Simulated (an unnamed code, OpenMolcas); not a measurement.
How basis sets differ on C2H2BF (SMILES C#CBF)

C2H2BF: 6 atoms, total charge 0, spin state singlet. SMILES: `C#CBF`. Geometry: relaxed at PBE0-D4/def2-TZVP.

Quantity: the HOMO–LUMO gap, in eV. The values are calculated.

```
               level          kind     program  value (eV)
HF/ANO-RCC-MB (DKH2)  Hartree–Fock  OpenMolcas       14.03
           HF/STO-3G  Hartree–Fock     unnamed       15.32
            HF/3-21G  Hartree–Fock     unnamed       13.59
         HF/def2-SVP  Hartree–Fock     unnamed       13.37
        HF/6-311+G**  Hartree–Fock     unnamed       12.73
```

The values span 12.73 to 15.32 eV. A Hartree–Fock LUMO above zero doesn't converge with the basis: it sinks as sets grow more diffuse. Orbital gaps aren't excitation energies.

The unnamed code was a development build.
